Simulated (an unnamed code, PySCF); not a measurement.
Gas-phase reaction R1 → P1 + P2, each structure at its B3LYP-D3(BJ)/def2-SVP stationary point, reached from a drawn start (curvature not checked).
R1, C5H10O4 (SMILES COC(=O)OCC(C)O) (charge 0, multiplicity 1, Z-matrix in Å and degrees):
```
O
C 1 1.3386
O 2 1.2040 1 126.76
O 2 1.3368 3 125.40 1 178.18
C 4 1.4244 2 115.26 3 -0.13
H 5 1.0970 4 106.07 2 -179.92
H 5 1.1006 6 110.25 4 120.11
H 5 1.1008 6 110.20 7 119.68
C 1 1.4262 2 117.15 3 -12.13
H 9 1.0997 1 106.94 2 137.24
H 9 1.0998 10 109.88 1 118.97
C 9 1.5212 10 110.31 11 121.67
H 12 1.1090 9 107.31 10 62.75
O 12 1.4163 13 110.33 9 -115.60
H 14 0.9649 12 108.52 13 -51.33
C 12 1.5265 13 109.48 14 -123.49
H 16 1.1013 12 110.31 13 -178.63
H 16 1.1017 17 107.93 12 120.73
H 16 1.1019 17 108.81 18 116.55
```
P1: C4H6O3 (SMILES CC1COC(=O)O1), charge 0, multiplicity 1.
P2: CH4O (SMILES CO), charge 0, multiplicity 1.

P less R. No zero-point or thermal terms. One arrangement of each flexible species, with no search for the lowest.

Frozen-core correlation throughout.

Programs: unnamed code (Gaussian orbitals); PySCF for the D3/D4 terms. Each number belongs to the level named beside it.

Q: Predict the reaction energy from BLYP-D3(BJ)/def2-TZVPP.

A: 315 meV

Q: Estimate the reaction energy that r2SCAN/def2-TZVPP returns for this input.

A: 355 meV

Q: Predict the reaction energy from RI-MP2/cc-pVTZ.

A: 399 meV

The unnamed code is a quantum-chemistry and plane-wave program.
